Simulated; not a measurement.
Results of a calculation; reference values are marked as such.
Exchange energies: the exact (Fock) value of the Kohn-Sham orbitals and density-functional approximations, as 100 (|E| - |E exact|)/|E exact|, negative where the magnitude is too small. Species: Hs2+ [Rn] 5f14 6d5 7s1; Cn [Rn] 5f14 6d10 7s2; Eu [Xe] 4f7 6s2; Tl3+ [Xe] 4f14 5d10. Level of theory: non-relativistic Kohn-Sham, LDA (Slater exchange, Perdew-Wang correlation), spin-polarised, spherical densities, point nucleus (a radial shooting solver on a logarithmic mesh with Libxc functionals). Every spin shell is full or empty, so the densities are truly spherical. Functionals are evaluated on that one density, not self-consistently.

| functional | Hs2+ | Cn | Eu | Tl3+ |
|---|---|---|---|---|
| exact (hartree) | -560.888 | -595.151 | -230.211 | -351.398 |
| LDA | -3.32 | -3.28 | -4.19 | -3.79 |
| PBE | -0.34 | -0.35 | -0.23 | -0.35 |
| revPBE | -0.27 | -0.29 | -0.12 | -0.27 |
| PW86 | -0.50 | -0.52 | -0.13 | -0.41 |
| AM05 | -3.17 | -3.14 | -3.93 | -3.59 |
| G96 | +0.47 | +0.46 | +0.56 | +0.46 |
| APBE | +0.17 | +0.16 | +0.44 | +0.23 |
| revTPSS | -0.89 | -0.89 | -0.78 | -0.91 |
| SCAN | -0.04 | -0.06 | +0.22 | +0.05 |
| MS2 | -0.69 | -0.70 | -0.50 | -0.68 |
| Tao-Mo | -0.83 | -0.84 | -0.69 | -0.84 |
| MVS | +0.02 | 0.00 | +0.15 | +0.08 |

Timing: 4 timed runs behind this took 0.2 to 0.25 s of wall time each, on one thread (processor not recorded).
